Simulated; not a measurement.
`F[SiH2]C1CO1` + `BO` → `BO[SiH2]F` + `C1CO1`  (ligand exchange at the Si–C bond)

Isolated molecules relaxed with PBE0-D4/def2-TZVP; ΔE leaves out vibrations. CCSD(T)/CBS is the MP2 limit (def2-TZVPP, def2-QZVPP) plus CCSD(T) − MP2 in def2-TZVPP, frozen cores. This one scheme is used for every species. Functionals use def2-TZVPP. B3LYP here is the variant with VWN-RPA as its local correlation; programs differ in this. Each species was taken in one conformer, which may not be the lowest.

`F[SiH2]C1CO1`:

Z-matrix (Å, degrees):
```
Si
C 1 1.863
F 1 1.602 2 109.7
H 1 1.482 2 108.4 3 118.7
H 1 1.482 2 111.0 3 -118.7
O 2 1.441 1 111.4 3 -167.5
C 2 1.468 1 120.0 3 -103.2
H 2 1.090 1 120.4 3 55.7
H 7 1.088 2 119.9 1 6.3
H 7 1.087 2 118.5 1 158.0
```

`BO`:

Cartesian coordinates in Å:
```
B -0.181 0.379 -0.033
O 0.821 -0.496 0.189
H 0.084 1.541 0.072
H -1.281 -0.010 -0.321
H 0.556 -1.414 0.092
```

`BO[SiH2]F`:

Z-matrix (Å, degrees):
```
Si
O 1 1.641
F 1 1.589 2 107.9
H 1 1.479 2 110.5 3 118.0
H 1 1.474 2 108.0 3 -116.7
B 2 1.352 1 132.4 3 -107.2
H 6 1.197 2 118.0 1 178.1
H 6 1.203 2 119.8 1 -2.2
```

`C1CO1`:

```xyz
7

C    -0.566   -0.458   -0.059
C     0.556    0.449    0.152
O     0.129    0.110   -1.154
H    -0.424   -1.527    0.079
H    -1.581   -0.096    0.085
H     0.364    1.476    0.452
H     1.522    0.046    0.446
```

(1) Is it downhill or uphill in electronic energy at CCSD(T)/CBS, and by how much? (Best estimate.)

(2) What do these levels give: PBE-D4, B3LYP-D4, ωB97X-V, B2PLYP, PBE, SCS-MP2/def2-TZVPP, CCSD/def2-TZVPP, CCSD(T)/def2-TZVPP, HF/def2-QZVPP, MP2/def2-QZVPP, SCS-MP2/def2-QZVPP, CCSD/CBS(def2)? (Best estimate.)

Largest T1 diagnostic among the species: 0.014.

Results:

(1) The program gave: Downhill: ΔE = -106.9 kJ/mol.

(2) The calculation gave: PBE-D4 -90.5, B3LYP-D4 -106.5, ωB97X-V -105.2, B2PLYP -109.7, PBE -92.2, SCS-MP2/def2-TZVPP -111.1, CCSD/def2-TZVPP -110.4, CCSD(T)/def2-TZVPP -106.5, HF/def2-QZVPP -133.5, MP2/def2-QZVPP -108.6, SCS-MP2/def2-QZVPP -112.0, CCSD/CBS(def2) -110.8 kJ/mol.

In def2-TZVPP, CCSD(T) changes the Hartree–Fock value by +24.8 kJ/mol (the triples alone add +3.9 kJ/mol) and MP2 changes it by +23.7 kJ/mol. From PBE to PBE0 (25 % exact exchange), in def2-TZVPP and without D4, ΔE moves by −7.9 kJ/mol.

Wall times of runs on species here (5 to 10 atoms): PBE-D4/def2-TZVPP single point (4 runs), 0.75 to 3.4 s each on 2 to 4 threads; B3LYP-D4/def2-TZVPP single point (4 runs), 0.85 to 6 s each on 2 to 4 threads; wB97X-V/def2-TZVPP single point (4 runs), 2.3 to 11 s each on 2 to 4 threads; PBE0-D4/def2-TZVP vibrational analysis (3 runs), 13 to 83 s each on 2 threads; PBE0-D4/def2-TZVP relaxation (4 runs), 3.9 to 39 s each on 2 to 4 threads; CCSD(T)/def2-QZVPP single point, 37 s on 2 threads. They ran on Arm Neoverse N1 or Arm Neoverse V1 (where recorded). Some hosts were shared, so the times are rough. The program was a development build.
